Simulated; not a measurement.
Saddle point of CH₇NOSi, closed shell (CH₇NOSi ([CH3][O][SiH2][NH2]) → CH₄OSi ([CH2]1[O][SiH2]1) + NH₃; bonds formed: Si1–C4, N2–H5; bonds broken: Si1–N2, C4–H5), PBE0-D4/def2-TZVP structure:

```
11
angstrom
Si -0.8682 0.4119 -0.1546
N 0.8600 0.6626 -0.8614
O -1.1763 -1.1460 0.1629
C 0.0624 -1.0491 1.0153
H 1.0791 0.0086 0.0267
H -1.0076 1.4749 0.8691
H -1.7050 0.8147 -1.3297
H 1.2531 1.5953 -0.8060
H 1.0490 0.2485 -1.7677
H 0.6834 -1.9193 0.7790
H -0.2299 -1.1021 2.0664
```

Energies are electronic, without zero-point energy. Barriers and step energies count from the start structure reached by relaxing down the imaginary mode; all methods use the PBE0-D4 structures, on which another method's saddle can fall below an end. Basis: def2-TZVPP, with def2-QZVPP for the basis limit; cores frozen in the correlated methods. B3LYP uses VWN-RPA correlation. Extrapolation: Hartree–Fock as exp(−7.88 √X), correlation as X^−2.97.

| method | barrier (kcal/mol) | step energy (kcal/mol) |
| --- | --- | --- |
| SPW92 | 60.67 | 45.70 |
| PBE-D4 | 63.84 | 44.48 |
| BLYP-D4 | 69.01 | 48.66 |
| r2SCAN-D4 | 68.44 | 48.55 |
| B97M-V | 70.95 | 48.86 |
| PBE0-D4 | ? | 48.16 |
| B3LYP-D4 | 72.90 | 51.48 |
| r2SCAN0-D4 | 71.81 | 50.86 |
| BHLYP-D4 | 78.91 | 55.79 |
| CAM-B3LYP-D4 | 74.75 | 53.23 |
| wB97X-V | 72.84 | 50.47 |
| wB97M-V | ? | 49.70 |
| B2PLYP | 73.38 | 51.48 |
| PBE-QIDH | 72.02 | 50.56 |
| RPA on PBE | 71.33 | 49.17 |
| HF | ? | 61.34 |
| MP2 | 71.59 | 50.42 |
| CCSD | 75.43 | 52.24 |
| CCSD(T) | 72.47 | 50.46 |

Fill in the withheld barriers. (An estimate is asked for; the value comes from the calculation.)

By the calculation: PBE0-D4 68.91; HF 89.35; wB97M-V 71.31 kcal/mol. Each is the energy of the saddle less that of the start structure, by the same method.

For comparison, the barrier by CCSD(T) at an estimated basis limit (MP2 extrapolated from triple and quadruple zeta, plus CCSD(T) − MP2 in triple zeta) is 72.66 kcal/mol.

The T1 diagnostic stays at or below 0.013.

Labels in which every atom is bracketed show which atoms are joined, not bond orders.

For scale, one of the runs: CCSD(T)/def2-TZVPP, 233 basis functions, launched by `dft run in.yaml --threads 4 --pin off --events-out ev --progress --plain --max-ram 9574MiB`. The run took 64 s on 4 CPU threads of an Arm Neoverse V2 (shared host), with 4.2 GiB of host memory at its peak.
